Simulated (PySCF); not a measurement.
Se(SeH)(OSiH3) (H₄OSe₂Si), SMILES [SiH3]O[Se][SeH]. Heavy atoms are numbered as in [Se:1]([SeH:2])[O:4][SiH3:5]. Hydrogens are named by the atom that carries them.

Coordinates come from a PBE0-D3(BJ)/def2-SVP optimisation. The structure was generated by enumeration, and PubChem lists no compound with its InChIKey, so it may never have been made. One conformer was computed; it need not be the lowest.

Level of theory: PBE/def2-TZVP (PySCF).

ESP charges are fitted to the potential on shells at 1.4 to 2.0 van der Waals radii. Atomic charges (e), one atom of each kind:

| atom | Mulliken | ESP fit | meta-Löwdin |
|---|---|---|---|
| Se1 | 0.15 | 0.06 | 0.30 |
| Se2 (SeH) | -0.12 | -0.08 | -0.04 |
| H on Se2 | … | 0.12 | 0.07 |
| O4 | … | -0.27 | -0.71 |
| Si5 (SiH3) | 0.30 | 0.34 | 0.66 |
| H on Si5 | … | -0.05 | -0.10 |

Q: Complete the blanks. (An estimate is asked for; the answer gives what the named calculation found.)

A: 
- H on Se2, Mulliken: 0.13
- O4, Mulliken: -0.37
- H on Si5, Mulliken: -0.03

Computed Mayer and Wiberg (Löwdin basis) orders of the bonds:
```tsv
bond	Mayer	Wiberg
Se1–Se2	1.30	1.85
Se1–O4	0.94	1.45
O4–Si5	1.09	1.59
```
